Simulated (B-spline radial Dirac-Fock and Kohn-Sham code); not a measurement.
## The free bohrium atom: differential elastic cross section for electrons at 11.5 keV

The computed values come from a B-spline atomic structure program: relativistic (Dirac) partial waves in the static field of the Dirac-Fock atom with Furness-McCarthy exchange, without polarisation or absorption potentials.

```
θ (°)  dσ/dΩ (Å²/sr)  Sherman function
    0            119             0.000
  0.5            111             0.000
    1           91.8             0.000
    2           49.4             0.000
    4           12.9             0.000
    8           1.91            -0.001
   12          0.583            -0.004
   16          0.263            -0.005
   24         0.0820             0.014
   32         0.0349             0.043
   45         0.0133            -0.028
   60        0.00706            -0.154
   75        0.00473             0.027
   90        0.00284             0.350
  105        0.00142             0.424
  120        0.00124            -0.331
  135        0.00250            -0.476
  150        0.00459            -0.288
  165        0.00647            -0.129
  180        0.00722             0.000
```

The total elastic cross section is 1.04 Å², the first transport cross section 0.0539 Å² and the second, weighted with (3/2) sin²θ, 0.0801 Å². The mean deflection is ⟨1 − cos θ⟩ = 0.0516, and 1.5 % of the collisions scatter beyond 90°.

On this grid of angles the cross section has a minimum near 120°.
